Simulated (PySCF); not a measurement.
In(H)2(F)(NH3) (FH5InN), SMILES N.[F][InH2] (of its parts, which are bonded in the computed structure), neutral, multiplicity 1. Atoms are numbered in the order given.

```xyz
8

In    -0.1876     0.4337     0.0000
H     -0.6557     0.9119     1.5933
H     -0.6557     0.9119    -1.5933
F      1.6968    -0.3107     0.0000
N     -0.5026    -1.9256     0.0000
H     -0.8841    -2.3828    -0.8288
H     -0.8841    -2.3828     0.8288
H      0.5210    -2.0339     0.0000
```
Charge 0, spin multiplicity 1.

The structure is a stationary point at B3LYP-D3(BJ)/def2-SVP. The def2 effective core potentials stand for the cores of In; spin–orbit coupling is left out.

Calculation: C-PCM-ωB97X/def2-SVP in PySCF.

The values are the electrostatic part of the solvation free energy, E(continuum) − E(gas) at the gas-phase geometry, in a cavity of scaled van der Waals radii (PySCF's table); cavitation and dispersion terms are not included. A continuum can't describe solvent molecules that bind to the metal. In vacuum the orbital gap is 11.86 eV. The dipole moment in vacuum is 4.63 D.

Problem. Estimate the values in water (ε = 78.36), chloroform (ε = 4.71), n-hexane (ε = 1.88). (The exact figures need the calculation; the answer reports its results.)

Solution. 
```csv
solvent,ε,ΔG(elec) (kcal/mol),dipole (D),gap (eV)
water,78.36,-11.3,5.46,12.22
chloroform,4.71,-8.8,5.27,12.16
n-hexane,1.88,-5.1,4.98,12.05
```
